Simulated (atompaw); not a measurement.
# Plane-wave convergence, PAW (atompaw) potential for silicon

```json
{
  "Element": "Si",
  "Generator": "atompaw 4.2.0.5",
  "Type": "PAW",
  "Functional": "LDA (PW92)",
  "Relativity": "scalar-relativistic",
  "Frozen core": "[Ne]",
  "Valence charge": "4",
  "Reference configuration": "3s2 3p2",
  "Partial waves": "3s (bound): rc 2.30 bohr; 3s channel at 0.05 Ry: rc 2.10 bohr; 3p (bound): rc 1.45 bohr; 3p channel at 0.35 Ry: rc 2.30 bohr; 3d channel at 0.4 Ry: rc 2.30 bohr",
  "Local potential": "troulliermartins scheme with l = 3 at 0 Ry, radius 1.70 bohr",
  "Core correction": "smooth core density matched at 2.15 bohr",
  "Augmentation charge": "besselshape compensation charge, radius 2.00 bohr; PAW radius 2.30 bohr; waves and projectors: custom rrkj vanderbiltortho"
}
```

The pseudo-atom Hamiltonian at the reference potential is diagonalised in spherical Bessel functions j_l(qr) that vanish at 20 bohr, with q² up to the cutoff. All-electron valence levels (Ry): 3s -0.7996, 3p -0.3060.

Problem. How do the lowest levels (Ry) of each channel move with the cutoff, and are there ghosts?

Solution.

```
cutoff (Ry)     s #1     p #1    p #2    d #1    f #1    f #2  Σ f·Δε (mRy)
          8  -0.7994  -0.3038  0.0270  0.0563  0.1105  0.2358           4.7
         12  -0.7996  -0.3042  0.0269  0.0562  0.1105  0.2358           3.7
         15  -0.7996  -0.3044  0.0269  0.0561  0.1105  0.2358           3.2
         21  -0.7996  -0.3053  0.0269  0.0561  0.1105  0.2358           1.3
         25  -0.7996  -0.3058  0.0269  0.0561  0.1105  0.2358           0.4
         35  -0.7996  -0.3059  0.0269  0.0561  0.1105  0.2358           0.1
        400  -0.7996  -0.3060  0.0269  0.0561  0.1105  0.2358           0.0
```

Result: no extra level below or beside the all-electron valence levels (s, p, d, f tested); 10 mRy is reached at 6 Ry and 1 mRy at 25 Ry.

The atompaw run behind this took 2.1 s of wall time on one thread (processor not recorded).
